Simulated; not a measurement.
A nudged elastic band was laid between two geometries of BClH2 + BrH (6 atoms, charge 0, multiplicity 1).

Computed with RKS PBE-D4/def2-SVP.

```
movable images  : 7
climbing image  : yes
spring          : 5.0 eV/Å²
optimiser       : quadratic models (default)
start path      : through a guess of the saddle point
force threshold : 0.05 eV/Å
iteration limit : 60
end points      : relaxed
```

Image 0:

```xyz
6
Properties=species:S:1:pos:R:3
B 0.010 0.252 -0.100
H 0.204 0.766 0.979
H 0.902 -0.047 -0.863
Cl -1.646 0.224 -0.711
Br 0.290 -2.278 1.106
H -0.757 -1.978 2.043
```

Image 8:

```xyz
6
Properties=species:S:1:pos:R:3
B 0.002 -0.693 -0.613
H -0.492 0.392 2.365
H 1.029 -0.057 -0.570
Cl -1.505 0.110 -0.984
Br 0.063 -2.571 -0.282
H -0.094 -0.242 2.539
```

Which bonds break or form, and what moves?

Bonds broken: B1–H2, Br5–H6. Bonds formed: B1–Br5, H2–H6. BClH2 + BrH becomes BBrClH + H2.

Give the energies along the band, and the barrier.

The run converged. The highest image is number 4 of 0 to 8, 26.2 kJ/mol above the first end and 86.5 kJ/mol above the last; the last end lies 60.3 kJ/mol below the first. A vibrational analysis at the climbing image gives one clearly imaginary mode, 439i cm⁻¹: a first-order saddle point. The orbitals stay closed-shell, which can raise the energy where a bond breaks towards radicals; this wasn't checked here.

```
image  path coordinate (Å)  energy (kJ/mol)  B1–H2 (Å)  Br5–H6 (Å)  B1–Br5 (Å)
    0                 0.00              0.0       1.21        1.44        2.82
    1                 0.60              0.8       1.21        1.44        2.87
    2                 1.20              3.9       1.22        1.44        3.01
    3                 1.81              9.3       1.22        1.46        2.89
    4                 2.41             26.2       1.28        1.64        2.35
    5                 3.01            -10.9       1.58        2.20        2.02
    6                 3.62            -42.2       2.19        2.67        1.93
    7                 4.23            -57.6       2.75        3.15        1.91
    8                 4.84            -60.3       3.21        3.66        1.91
```

What is the geometry of the highest image?


```xyz
6
Properties=species:S:1:pos:R:3
B -0.114 -0.171 0.089
H -0.077 0.278 1.292
H 0.952 -0.060 -0.465
Cl -1.654 0.165 -0.707
Br -0.016 -2.400 0.822
H -0.088 -0.872 1.423
```

What are the harmonic wavenumbers there?

439i, 160, 518, 663, 783, 841, 900, 1064, 1286, 1439, 2197, 2629 cm⁻¹.

The band took 15 iterations and about 3 core-minutes.

Run time: 3.4 min on 1 thread of Intel(R) Xeon(R) Platinum 8259CL CPU @ 2.50GHz (Skylake/Cascade Lake), on a shared host, peak memory 0.16 GiB.
